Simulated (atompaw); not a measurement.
**LDA (PW92) PAW (atompaw) dataset for plutonium, scalar-relativistic all-electron reference.**

* Element: plutonium (Pu)
* Generator: atompaw 4.2.0.5
* Type: PAW
* Functional: LDA (PW92)
* Relativity: scalar-relativistic
* Frozen core: [Xe] 4f14 5d10
* Valence charge: 16
* Reference configuration: 5f6 6s2 6p6 6d0 7s2 7p0
* Partial waves: 6s (bound): rc 1.60 bohr; 7s (bound): rc 2.65 bohr; 6p (bound): rc 2.75 bohr; 7p (bound, empty): rc 3.00 bohr; 6d (bound, empty): rc 3.00 bohr; 6d channel at 2.2 Ry: rc 2.55 bohr; 5f (bound): rc 3.00 bohr; 5f channel at 0.4 Ry: rc 3.00 bohr
* Local potential: ultrasoft scheme with l = 4 at 0.5 Ry, radius 2.35 bohr
* Core correction: smooth core density matched at 1.80 bohr
* Augmentation charge: besselshape compensation charge, radius 2.55 bohr; PAW radius 3.00 bohr; waves and projectors: custom rrkj gramschmidtortho

(1) Does this generation succeed?

Answers

(1) No. atompaw 4.2.0.5 stopped with "atompaw: The overlap operator has at least one negative eigenvalue!": the overlap operator built from these waves and projectors is not positive definite.

Time and hardware: the atompaw run behind this lasted 24 s of wall time on one thread (processor not recorded).
